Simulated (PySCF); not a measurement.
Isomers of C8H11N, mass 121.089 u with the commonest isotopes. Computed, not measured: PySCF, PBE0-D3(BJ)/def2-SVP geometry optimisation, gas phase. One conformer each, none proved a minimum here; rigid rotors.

Question: Order these by rotational constant A, largest first.
A. `[CH3:1][NH:2][c:3]1[cH:4][cH:5][cH:6][cH:7][c:8]1[CH3:9]` with C1–N2–C3–C4 -9°
B. `[CH:1]#[C:2][CH:3]1[CH2:4][CH2:5][C:6](=[NH:7])[CH2:8][CH2:9]1` with C2–C3–C4–C5 -68°, C3–C4–C5–C6 -54°, C4–C5–C6–N7 -128°, C5–C6–C8–C9 -51°
C. `[CH3:1][CH2:2][c:3]1[cH:4][cH:5][cH:6][cH:7][c:8]1[NH2:9]` with C1–C2–C3–C4 -98°
D. `CC1=CC=CC(C)=C1N`

Answer: B (2903 MHz), C (2652 MHz), A (2468 MHz), D (2268 MHz).

Question: Order these by rotational constant C, smallest first.
A. `Nc1c(cccc1C)C`
B. `[CH3:1][NH:2][c:3]1[cH:4][cH:5][cH:6][cH:7][c:8]1[CH3:9]` with C1–N2–C3–C4 -9°
C. `[CH:1]#[C:2][CH:3]1[CH2:4][CH2:5][C:6](=[NH:7])[CH2:8][CH2:9]1` with C2–C3–C4–C5 -68°, C3–C4–C5–C6 -54°, C4–C5–C6–N7 -128°, C5–C6–C8–C9 -51°

Answer: B (950.5 MHz), A (1004 MHz), C (1127 MHz).

Question: Order these by radius of gyration √(Σ m r²/M), smallest first.
A. `[CH3:1][NH:2][c:3]1[cH:4][cH:5][cH:6][cH:7][c:8]1[CH3:9]` with C1–N2–C3–C4 -9°
B. `[CH:1]#[C:2][CH:3]1[CH2:4][CH2:5][C:6](=[NH:7])[CH2:8][CH2:9]1` with C2–C3–C4–C5 -68°, C3–C4–C5–C6 -54°, C4–C5–C6–N7 -128°, C5–C6–C8–C9 -51°
C. `Cc1cccc(C)c1N`

Answer: C (2.045 Å), B (2.072 Å), A (2.102 Å).

| SMILES | point group | Ia (u·Å²) | Ib (u·Å²) | Ic (u·Å²) | κ | μa (D) | μb (D) | μc (D) |
| --- | --- | --- | --- | --- | --- | --- | --- | --- |
| C#CC1CCC(=N)CC1 | – | 174.08 | 417.06 | 448.61 | -0.90 | 1.56 | 1.32 | 0.58 |
| Cc1cccc(C)c1N | Cs | 222.86 | 287.02 | 503.14 | 0.20 | 0.00 | 1.86 | 0.83 |
| CNc1ccccc1C | – | 204.76 | 333.76 | 531.71 | -0.26 | 1.95 | 0.74 | 0.44 |
| CCc1ccccc1N | C1 | 190.58 | 355.53 | 505.77 | -0.49 | 1.32 | 1.14 | 0.80 |

Timing: 4 timed runs behind this (PBE0-D3(BJ)/def2-SVP geometry optimisation; inputs of 20 atoms) took 73 s to 2.4 min of wall time each, on one thread of Arm Neoverse V2 (where recorded). Some hosts were shared with other jobs.
